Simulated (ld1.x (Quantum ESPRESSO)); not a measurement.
**vanadium (V): TM semilocal pseudisation with PBE, scalar-relativistic reference atom.**

| Property | Result |
| --- | --- |
| Element | V |
| Generator | ld1.x (Quantum ESPRESSO) 7.5 |
| Type | norm-conserving Troullier–Martins (semilocal form) |
| Functional | PBE |
| Relativity | scalar-relativistic |
| Frozen core | [Ne] |
| Valence charge | 13 |
| Reference configuration | 3s2 3p6 3d3 4s1 4p1 |
| Partial waves | 3s (bound): rc 0.90 bohr; 3p (bound): rc 1.30 bohr; 4f channel at 1.82 Ry: rc 1.55 bohr; 3d (bound): rc 1.50 bohr |
| Local potential | the d channel |
| Core correction | Bessel-smoothed model core inside 0.70 bohr |

Occupied shells without a wave of their own: 4p, 4s. They enter only through the test configuration that unscreens the potential, and ld1.x also counts them in the model core charge.

Task: Does the generator finish with these settings?

Result: Yes, a potential is produced.

Task: Estimate the cutoffs (Ry, on a coarse ladder) from which the occupation-weighted sum of valence levels, in a spherical-Bessel basis at the reference potential, stays within 10 and 1 mRy of its value at 400 Ry.

Result: 140 Ry and 260 Ry.

Task: Which valence shell sets the plane-wave cutoff?

Result: 3s: its level needs 180 Ry to come within 1 mRy, against 120 Ry for 4s.

Task: Tests: 3s2 3p6 3d3 4s2 4p0; 3s2 3p6 3d3 4s1 4p0; 3s2 3p6 3d3 4s0 4p0; 3s2 3p6 3d3.5 4s1.5 4p0; 3s2 3p6 3d4 4s0 4p0; 3s2 3p6 3d2 4s2 4p1; 3s2 3p6 3d3 4s0 4p1. Which has the largest error in its energy relative to the reference configuration, and how large is it?

Result: 3s2 3p6 3d3 4s0 4p0, with -712 meV (all-electron minus pseudo) on +18.68 eV.

ld1.x takes every shell without a wave as core, so the model core holds the 4p, 4s electrons as well and exchange and correlation see them twice. This cancels in the reference configuration, but the file is broken for other ones, and its errors say nothing about a proper core correction.

Time and hardware: the run behind this took 1.5 s of wall time on one thread (processor not recorded).
